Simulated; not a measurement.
Species: P10+. Configuration: [He] 2s1 2p2 (not the ground configuration). Calculated with a radial shooting solver on a logarithmic mesh with Libxc functionals: non-relativistic Kohn-Sham, PBE, spin-polarised, spherical densities, point nucleus; open shells are filled with parallel spins first.

Radial electron density D(r) = 4 pi r^2 rho(r):

```
   r/bohr * D(r) (the largest magnitude, 16.5, reaches the edge; | marks zero)
 0.006584 |  *
 0.007247 |   *
 0.008042 |    *
 0.008852 |    *
 0.009744 |     *
  0.01073 |      *
  0.01181 |        *
    0.013 |         *
  0.01442 |           *
  0.01587 |             *
  0.01747 |               *
  0.01923 |                  *
  0.02117 |                    *
   0.0233 |                       *
  0.02586 |                           *
  0.02846 |                              *
  0.03133 |                                 *
  0.03449 |                                     *
  0.03796 |                                         *
  0.04212 |                                            *
  0.04637 |                                               *
  0.05104 |                                                  *
  0.05618 |                                                    *
  0.06185 |                                                     *
  0.06808 |                                                      *
  0.07554 |                                                      *
  0.08315 |                                                    *
  0.09153 |                                                  *
   0.1007 |                                              *
   0.1109 |                                           *
   0.1221 |                                      *
   0.1355 |                                  *
   0.1491 |                              *
   0.1641 |                          *
   0.1807 |                        *
   0.1989 |                      *
   0.2207 |                     *
   0.2429 |                      *
   0.2674 |                      *
   0.2943 |                       *
    0.324 |                       *
   0.3566 |                       *
   0.3957 |                      *
   0.4356 |                    *
   0.4794 |                 *
   0.5278 |              *
   0.5809 |          *
   0.6395 |       *
   0.7096 |    *
    0.781 |  *
   0.8597 | *
   0.9464 |*
    1.042 *
    1.147 *
    1.272 *
    1.401 *
    1.542 *
```

D(r) has 2 maxima, at r = 0.0686, 0.329 bohr, and minima at 0.226 bohr, inside which lie 2.32 electrons.

Timing: the calculation behind this took 0.06 s (wall time) on one thread (processor not recorded).
